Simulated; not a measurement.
A nudged elastic band was laid between two geometries of CH6BFSSi (11 atoms, charge 0, multiplicity 1).

Method: RKS r2SCANh-D4/def2-SVP.

* movable images: 5
* climbing image: yes
* spring: 5.0 eV/Å²
* optimiser: quadratic models (default)
* start path: through a guess of the saddle point
* force threshold: 0.05 eV/Å
* iteration limit: 60
* end points: relaxed

First end point:

```xyz
11
Properties=species:S:1:pos:R:3
B -0.686 1.728 1.420
C -0.452 0.626 0.345
S 1.045 -0.404 0.613
Si 0.901 -1.669 -1.076
F 1.066 -0.824 -2.454
H 0.056 1.897 2.352
H -1.659 2.432 1.292
H -0.406 1.122 -0.642
H -1.361 -0.004 0.304
H -0.440 -2.304 -1.156
H 2.002 -2.658 -0.976
```

Last end point:

```xyz
11
Properties=species:S:1:pos:R:3
B -0.824 1.471 1.396
C -0.405 0.668 0.128
S 0.931 -0.568 0.296
Si 0.458 -1.915 -1.745
F 1.200 -0.756 -2.671
H -0.315 1.295 2.473
H -1.700 2.289 1.270
H -0.031 1.376 -0.633
H -1.275 0.191 -0.363
H 0.327 -1.379 1.193
H 1.699 -2.729 -1.323
```

Task: Which bonds break or form, and what moves?

Result: Bonds broken: Si4–H10. Bonds formed: S3–H10.

Task: Give the energies along the band, and the barrier.

Result: It converged. The highest image is number 3 of 0 to 6, 2.72 eV above the first end and 0.56 eV above the last; the last end lies 2.16 eV above the first. Neighbouring images differ by up to 1.9 eV, so the band resolves the path poorly. A vibrational analysis at the climbing image gives one clearly imaginary mode, 732i cm⁻¹, and a faint second one (25i cm⁻¹) that may be numerical noise or a soft torsion: probably a first-order saddle point. The orbitals stay closed-shell, which can raise the energy where a bond breaks towards radicals; this wasn't checked here.

| image | path coordinate (Å) | energy (eV) | Si4–H10 (Å) | S3–H10 (Å) |
| --- | --- | --- | --- | --- |
| 0 | 0.00 | 0.00 | 1.49 | 2.99 |
| 1 | 0.79 | 0.02 | 1.48 | 2.96 |
| 2 | 1.59 | 0.83 | 1.46 | 2.39 |
| 3 | 2.38 | 2.72 | 1.66 | 1.60 |
| 4 | 3.42 | 2.20 | 2.79 | 1.35 |
| 5 | 4.44 | 2.18 | 3.08 | 1.35 |
| 6 | 5.46 | 2.16 | 2.99 | 1.35 |

Task: What is the geometry of the highest image?

Result: 
```xyz
11
Properties=species:S:1:pos:R:3:forces:R:3
B -0.733 1.594 1.371 -0.01 0.00 0.01
C -0.350 0.584 0.249 0.01 0.00 -0.03
S 0.890 -0.683 0.699 -0.01 0.00 0.01
Si 0.642 -1.926 -1.407 0.01 -0.02 -0.02
F 0.651 -0.648 -2.434 0.00 0.01 0.00
H -0.245 1.568 2.471 0.00 0.00 0.00
H -1.550 2.439 1.096 0.00 0.00 0.00
H 0.021 1.160 -0.618 0.00 -0.01 0.00
H -1.268 0.099 -0.138 -0.01 0.01 0.02
H -0.057 -1.827 0.093 0.00 0.01 0.01
H 2.063 -2.417 -1.361 0.00 0.00 0.00
```

Time of the run: 3.6 min on 2 threads of Intel(R) Xeon(R) Platinum 8488C (Sapphire Rapids) (shared host), peak memory 0.29 GiB.
